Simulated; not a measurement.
Task: These are the eigenvalues of the occupied orbitals of an atom or ion with whole-number occupations (hartree). Calculated with a radial shooting solver on a logarithmic mesh with Libxc functionals: scalar-relativistic Kohn-Sham, PBEsol, spin-polarised, spherical densities, finite nucleus; Fermi nuclear charge, rms radius of each element as measured or else 0.836 A^(1/3) + 0.57 fm.

orbital  eigenvalue
1s up     -3424.579
1s down   -3424.577
2s up     -618.4067
2s down   -618.4060
2p up     -527.8572
2p down   -527.8559
3s up     -150.3211
3s down   -150.3200
3p up     -124.5285
3p down   -124.5272
3d up     -98.94763
3d down   -98.94649
4s up     -35.18175
4s down   -35.17992
4p up     -26.72772
4p down   -26.72574
4d up     -17.16996
4d down   -17.16773
4f up      -6.67540
4f down    -6.67290
5s up      -6.62355
5s down    -6.61841
5p up      -4.21289
5p down    -4.20762
5d up      -1.53519
5d down    -1.52109
6s up      -0.94491
6s down    -0.87680
6p up      -0.50739

Which element is it, and in what charge state? The configuration may be excited. Open shells, if any, are filled with parallel spins first.

Result: Z = 84, polonium, charge +1: Po+ in [Hg] 6p3. The list shows which subshells hold electrons but not how many an open one holds; the 1s level, -3424.6 hartree, gives Z - s = 82.8 by -(Z - s)^2/2, which with screening and relativity narrows Z to a few neighbours, and the depths of the outer levels then fix element, charge and occupations together.

The run behind this took 0.32 s on one thread (processor not recorded).
